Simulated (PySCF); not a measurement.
C₄F₅ (SMILES FC1=[C]C(F)(F)C1(F)F), doublet, at a GFN2-xTB geometry.

Input for PySCF:
```python
from pyscf import gto, scf, dft

mol = gto.Mole()
mol.atom = '''
    F     2.529282   -0.243934   -0.307296
    C     1.239407   -0.405074   -0.224078
    C     0.362090   -1.382000   -0.390721
    C    -0.871561   -0.579725   -0.064962
    F    -1.556118   -0.926496    1.027296
    F    -1.756604   -0.392689   -1.046600
    C     0.155569    0.607324    0.141282
    F    -0.004415    1.636879   -0.701629
    F     0.197517    1.099225    1.387215
'''
mol.basis = 'pcseg-0'
mol.charge = 0
mol.spin = 1
mol.verbose = 4
mol.build()

mf = dft.UKS(mol)
mf.xc = 'camb3lyp'
mf = mf.density_fit(auxbasis='def2-universal-jkfit')
mf.kernel()
```

Predict the dipole moment from PySCF with DF-CAMB3LYP/pcseg-0.

1.40 D

Predict the number of basis functions from DF-CAMB3LYP/pcseg-0.

81

Estimate the nuclear repulsion energy that DF-CAMB3LYP/pcseg-0 returns for this input.

481.5958 Eh

Estimate the HOMO energy that DF-CAMB3LYP/pcseg-0 returns for this input.

-10.79 eV

Give the <S^2> at the level DF-CAMB3LYP/pcseg-0.

0.761

These values belong to the state on which the SCF converged, which isn't shown to be the lowest.
